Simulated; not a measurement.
Results of a calculation; reference values are marked as such.
Bk IV, 94 electrons, occupied as [Rn] 5f6 6d2 (not the ground configuration). Code: a radial shooting solver on a logarithmic mesh with Libxc functionals. Model: Dirac Kohn-Sham, BLYP, spin-unpolarised, spherical densities, finite nucleus; open shells fill j = l - 1/2 first; Fermi nuclear charge, rms radius 5.82 fm (estimated from 0.836 A^(1/3) + 0.57 fm).

Spin-orbit splittings of the eigenvalues, e(l+1/2) - e(l-1/2), with zeta = 2 splitting/(2l+1) and mean radii in bohr:

shell  occ.  splitting (eV)  zeta (eV)  <r> j=l-1/2  <r> j=l+1/2
2p        6            4997       3331      0.04176      0.05270
3p        6            1167      778.2       0.1271       0.1467
3d       10           229.4      91.75       0.1260       0.1317
4p        6           312.5      208.3       0.2909       0.3288
4d       10           56.36      22.54       0.3234       0.3344
4f       14           15.34      4.382       0.3189       0.3242
5p        6               ?          ?       0.6208       0.7000
5d       10           11.90      4.759       0.7685       0.7953
5f        6           1.743     0.4980        1.087        1.113
6p        6           14.17      9.447        1.419        1.638
6d        2           1.223     0.4891        2.204        2.295

Estimate the 5p splitting.

Answer. 79.03 eV (zeta = 52.69 eV).

Time and hardware: the run behind this needed 0.17 s of wall time on one thread (processor not recorded).
